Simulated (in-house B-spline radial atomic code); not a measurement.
Ionisation energies along the 21-electron series, configuration 1s2 2s2 2p6 3s2 3p6 3d3/2(3), as differences of self-consistent energies. Dirac energy differences include first-order Breit, QED and recoil terms. NIST's values go from ground level to ground level; the uncertainty of those that are theory runs from under 0.1 % in few-electron ions to several per cent in heavy many-electron ones. Computed with a B-spline radial code for spherical atoms: Dirac-Hartree-Fock, jj configuration that fills j = l - 1/2 first, finite nuclei.

A number in brackets counts the electrons of a j subshell.

```csv
ion,configuration after,ionisation energy (eV),IE/(q+1)² (eV),-ε less Coulomb ΔSCF (eV),Breit and QED recoil part (eV),tabulated value (eV),tabulated kind,computed minus tabulated (eV)
Lu50+,[Ar] 3d3/2(2),4534.8,1.7435,2.2559,-3.7628,4532,tabulated theory,3
Hf51+,[Ar] 3d3/2(2),4706.2,1.7405,2.2607,-3.9806,4703,tabulated theory,3
Ta52+,[Ar] 3d3/2(2),4880.8,1.7376,2.2655,-4.2067,4877,tabulated theory,4
W53+,[Ar] 3d3/2(2),5058.7,1.7348,2.2704,-4.4414,5063,semi-empirical,-4
Re54+,[Ar] 3d3/2(2),5239.9,1.7322,2.2752,-4.6848,5236,tabulated theory,4
Os55+,[Ar] 3d3/2(2),5424.3,1.7297,2.28,-4.9371,5421,tabulated theory,3
Ir56+,[Ar] 3d3/2(2),5612.1,1.7273,2.2848,-5.1984,5609,tabulated theory,3
Pt57+,[Ar] 3d3/2(2),5803.2,1.7251,2.2896,-5.469,5800,tabulated theory,3
Au58+,[Ar] 3d3/2(2),5997.6,1.7229,2.2944,-5.7491,5994,tabulated theory,4
Hg59+,[Ar] 3d3/2(2),?,?,?,?,?,tabulated theory,?
Tl60+,[Ar] 3d3/2(2),?,?,?,?,?,tabulated theory,?
Pb61+,[Ar] 3d3/2(2),?,?,?,?,?,tabulated theory,?
Bi62+,[Ar] 3d3/2(2),6808.6,1.7154,2.3136,-6.9672,6804,tabulated theory,5
Po63+,[Ar] 3d3/2(2),7019.7,1.7138,2.3185,-7.2972,7015,tabulated theory,5
At64+,[Ar] 3d3/2(2),7234.3,1.7123,2.3233,-7.6378,7230,tabulated theory,4
Rn65+,[Ar] 3d3/2(2),7452.2,1.7108,2.3281,-7.9891,7450,tabulated theory,2
Fr66+,[Ar] 3d3/2(2),7673.6,1.7094,2.333,-8.3514,7670,tabulated theory,4
Ra67+,[Ar] 3d3/2(2),7898.4,1.7081,2.3379,-8.7248,7890,tabulated theory,8
Ac68+,[Ar] 3d3/2(2),8126.6,1.7069,2.3427,-9.1096,8120,tabulated theory,7
```

(1) Fill in the row of Hg59+.

(2) Fill in the row of Tl60+.

(3) Fill in the row of Pb61+.

Results:

(1) ionisation energy (eV): 6195.3; IE/(q+1)² (eV): 1.7209; -ε less Coulomb ΔSCF (eV): 2.2992; Breit and QED recoil part (eV): -6.0387; tabulated value (eV): 6192; computed minus tabulated (eV): 3.

(2) ionisation energy (eV): 6396.4; IE/(q+1)² (eV): 1.719; -ε less Coulomb ΔSCF (eV): 2.304; Breit and QED recoil part (eV): -6.3381; tabulated value (eV): 6392; computed minus tabulated (eV): 4.

(3) ionisation energy (eV): 6600.8; IE/(q+1)² (eV): 1.7172; -ε less Coulomb ΔSCF (eV): 2.3088; Breit and QED recoil part (eV): -6.6475; tabulated value (eV): 6597; computed minus tabulated (eV): 4.

Run times: 38 timed runs behind this needed 0.19 to 0.34 s of wall time each (median 0.3 s), on one thread (processor not recorded).
